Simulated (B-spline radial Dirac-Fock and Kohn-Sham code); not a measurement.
# Subshell cross sections of Ra²⁺, photon energy 78.5 eV

System: Ra²⁺ in the configuration [Xe] 4f14 5d10 6s2 6p6.

Model: a relativistic central-field model (Hartree-Slater potential of the initial state, Latter tail, multipole expansion of the photon field, Dirac-Fock thresholds). Program: a radial atomic solver. The asymmetry parameter β is from the dipole term alone. Kinetic energies are from the vacuum level.

The last column is dσ/dΩ = σ/(4π) · [1 − (β/2) P₂(cos θ)] at θ = 0° from the beam of unpolarised light.

| subshell | electrons | binding (eV) | kinetic (eV) | σ (kb) | β | dσ/dΩ (kb/sr) |
| --- | --- | --- | --- | --- | --- | --- |
| 6s | 2 | 54.94 | 23.56 | 69.2 | -0.61 | 7.20 |
| 6p1/2 | 2 | 37.39 | 41.11 | ? | ? | ? |
| 6p3/2 | 4 | 31.22 | 47.28 | 315 | 0.59 | 17.7 |

Task: What are σ and β for 6p1/2?

Result: σ = 353 kb, the largest of all subshells and 48 % of the total, and β = 1.58, which gives dσ/dΩ = 5.89 kb/sr.

At such low photon energies correlation between channels can change these cross sections by tens of per cent.

Run: 9.4 s of CPU time on 1 thread of Intel(R) Xeon(R) Platinum 8259CL CPU @ 2.50GHz (shared host), peak memory 0.48 GiB.

Values without a named source are computed, but for edge energies of neutral atoms, which are taken from tables.
